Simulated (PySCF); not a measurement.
## Correlation energy of Po(48+) (polonium, charge +48)

[Kr], closed-shell 1S. Computed with PySCF 2.14 in an uncontracted even-tempered set (18 s from 6.1 bohr⁻², ratio 2.5; 14 p from 8 bohr⁻², ratio 2.5; 8 d from 14 bohr⁻², ratio 2.5; 4 f from 42 bohr⁻², ratio 2.7; 4 g from 62 bohr⁻², ratio 2.7), with the spin-free X2C one-electron Hamiltonian (Gaussian nucleus). Frozen: [Ne]; 26 electrons correlated; the 32 highest virtual orbitals of each spin left out.

```
  level  correlation energy (mhartree)
   CCSD                        -1296.9
    (T)                          -2.76
CCSD(T)                        -1299.7
```

Diagnostics: T1 = 0.00022, D1 = 0.0006, largest double amplitude 0.022.

Cost of the coupled-cluster step: 42 s of wall time on 2 threads of Intel(R) Xeon(R) Platinum 8488C (shared host), for 26 correlated electrons.

At this charge the one-electron X2C treatment keeps the bare 1/r₁₂, with no two-electron picture change or Breit term. The effect here is smaller than on the frozen 1s shell; and a scalar Hamiltonian misses the large spin-orbit splitting of the p shells.
